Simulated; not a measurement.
## Molecular dynamics of H12O4Si5

input.yaml

```yaml
crystal:
  periodic: [false, false, false]
  atoms:
    - { symbol: Si, position_ang: [-0.279768, -0.253058, -0.014647] }
    - { symbol: O, position_ang: [-0.321509, -0.929377, 1.554861] }
    - { symbol: Si, position_ang: [-0.875943, 0.124069, 2.809917] }
    - { symbol: H, position_ang: [-2.337598, 0.286205, 2.795624] }
    - { symbol: H, position_ang: [-0.435677, -0.556659, 4.024927] }
    - { symbol: H, position_ang: [-0.240172, 1.446756, 2.83045] }
    - { symbol: O, position_ang: [1.283562, 0.125641, -0.573854] }
    - { symbol: Si, position_ang: [2.370497, -1.216452, -0.336734] }
    - { symbol: H, position_ang: [1.861792, -2.449998, -0.923299] }
    - { symbol: H, position_ang: [3.627121, -0.807682, -0.935] }
    - { symbol: H, position_ang: [2.643295, -1.492266, 1.063527] }
    - { symbol: O, position_ang: [-1.161619, 1.2463, -0.150374] }
    - { symbol: Si, position_ang: [-2.635165, 1.140351, -1.050263] }
    - { symbol: H, position_ang: [-3.502837, 0.034589, -0.62874] }
    - { symbol: H, position_ang: [-3.234126, 2.443627, -0.828024] }
    - { symbol: H, position_ang: [-2.377292, 0.975918, -2.466183] }
    - { symbol: O, position_ang: [-0.984674, -1.436728, -1.040518] }
    - { symbol: Si, position_ang: [-1.689953, -2.793498, -0.248092] }
    - { symbol: H, position_ang: [-0.723721, -3.745739, 0.341657] }
    - { symbol: H, position_ang: [-2.561612, -2.368755, 0.842041] }
    - { symbol: H, position_ang: [-2.429368, -3.499221, -1.289272] }
basis:
  gaussian: { orbitals: STO-3G }
hamiltonian:
  xc: revpbe
  dispersion: d4
md:
  timestep: 2.0
  n_steps: 40
  ensemble: nvt_langevin
  temperature: 3000.0
  initial_velocities: maxwell_boltzmann
  seed: 657227
  friction: 0.01
```

Command:

```bash
$ dft run input.yaml --threads 1 --pin off --max-ram 2048MiB --backend cpu --events-out ev --progress --plain --runs-dir out
```

It goes on from the last frame of an earlier run, with new velocities.

Output, in part (step lines, the closing report, with atoms numbered from 0):

```
md step     0: t =     0.00 fs  T =  2857.1 K  F+E_penalty+E_count = -47196.90568267 eV  E_kin = 7.755600 eV  (26 SCF iters)
[... lines left out ...]
Total energy: -47190.44850094 eV, -1734.2169955747 hartree
Atom 0 at     0.068584     0.135468     0.317419 Å, force    -4.113137     0.038306    -0.887326 eV/Å
Atom 1 at    -0.175074     0.077708     1.988026 Å, force    -0.190170    -0.377666     0.998383 eV/Å
Atom 2 at    -1.505445    -0.435776     3.046088 Å, force     4.940036    -1.878683     0.925030 eV/Å
Atom 3 at    -2.312738    -1.243211     2.275009 Å, force    -1.277803    -1.987657    -0.986856 eV/Å
Atom 4 at    -0.926177    -1.195375     4.467205 Å, force    -1.117106     1.691072    -2.891515 eV/Å
Atom 5 at    -2.316868     0.631569     3.172957 Å, force    -1.852973     2.989503     1.186991 eV/Å
Atom 6 at     1.526651    -0.508247    -0.089089 Å, force     0.970793    -0.253513    -1.303355 eV/Å
Atom 7 at     0.974631    -1.990532    -1.456119 Å, force     1.304459    -0.913587    -0.216964 eV/Å
Atom 8 at     0.849301    -1.389549    -2.814675 Å, force     0.867936     0.777689     0.840127 eV/Å
Atom 9 at     2.283938    -2.764062    -1.084874 Å, force    -1.097835     1.494849    -0.299245 eV/Å
Atom 10 at     0.344536    -3.236512    -2.004707 Å, force    -0.037382     0.296484     0.756213 eV/Å
Atom 11 at    -1.332179     1.636954    -0.396266 Å, force     1.130913    -1.823705     0.537612 eV/Å
Atom 12 at    -2.826907     0.993171    -1.195007 Å, force     5.239967     1.347227    -4.662231 eV/Å
Atom 13 at    -3.838874     1.266932    -0.387515 Å, force    -3.663504     0.875744     2.344293 eV/Å
Atom 14 at    -3.009972     1.455297    -2.780316 Å, force     0.137600    -0.195502     2.977897 eV/Å
Atom 15 at    -2.621834    -0.361446    -1.425244 Å, force    -0.243029    -1.722911    -0.038339 eV/Å
Atom 16 at    -0.536565    -1.528469    -0.531493 Å, force     0.317089     0.184447    -0.529478 eV/Å
Atom 17 at    -1.727391    -2.798646    -0.453527 Å, force    -2.882777     4.537608     2.659029 eV/Å
Atom 18 at    -1.697889    -3.007881     0.974888 Å, force     0.117218    -1.246859     0.351921 eV/Å
Atom 19 at    -3.049491    -1.939769    -0.505267 Å, force     1.478900    -1.953204    -0.479121 eV/Å
Atom 20 at    -1.415808    -3.783448    -1.362787 Å, force    -0.029196    -1.879643    -1.283066 eV/Å
Dipole moment:    -0.602579    -0.244079     0.474254 e Å
```

The steps, from the saved trajectory:

```tsv
time (fs)	T (K)	potential energy less start (eV)
0	2857	0.000
2	2220	1.805
4	1846	3.087
6	1887	3.180
8	1929	3.899
10	1642	5.012
12	2025	3.056
14	2015	3.396
16	1740	4.811
18	1976	3.728
20	1994	3.634
22	1801	4.941
24	2120	4.191
26	2643	2.639
28	2390	3.929
30	2230	4.011
32	2110	3.525
34	1781	4.730
36	1559	5.716
38	2086	4.278
40	2372	3.466
42	2276	4.553
44	2750	3.744
46	2621	3.516
48	2204	5.206
50	2346	4.511
52	2441	4.558
54	1814	6.494
56	2057	5.403
58	2543	4.350
60	2564	4.816
62	2127	6.101
64	2755	4.389
66	2041	5.746
68	1560	7.561
70	2110	5.969
72	2316	5.719
74	2051	6.585
76	2295	5.401
78	2354	5.078
80	1760	6.457
```

The run went to its last step. The mean temperature of the second half is 25 % below the set value. A step of 2 fs is long for free X–H stretches (periods near 10 fs) and can bias their spread and the temperature. A run of 0.08 ps of so small a system gives no equilibrium averages. Limits of this set-up: minimal basis.

Joined: Si8–O17 3.44 → 1.83 Å. Pairs count as bonded within 1.25 times the sum of covalent radii (0.12 Å more for H–H).

Last frame:

```xyz
21
Properties=species:S:1:pos:R:3
Si 0.069 0.136 0.317
O -0.175 0.078 1.988
Si -1.505 -0.436 3.046
H -2.313 -1.243 2.275
H -0.926 -1.195 4.467
H -2.317 0.632 3.173
O 1.527 -0.508 -0.089
Si 0.975 -1.990 -1.456
H 0.849 -1.389 -2.815
H 2.284 -2.764 -1.085
H 0.344 -3.236 -2.005
O -1.332 1.637 -0.396
Si -2.827 0.993 -1.195
H -3.839 1.267 -0.388
H -3.010 1.455 -2.780
H -2.622 -0.361 -1.425
O -0.537 -1.528 -0.531
Si -1.727 -2.799 -0.454
H -1.698 -3.008 0.975
H -3.050 -1.940 -0.505
H -1.416 -3.783 -1.363
```

Time of the run: 6.8 min on 1 thread of Arm Neoverse V2 (shared host), peak memory 0.16 GiB.
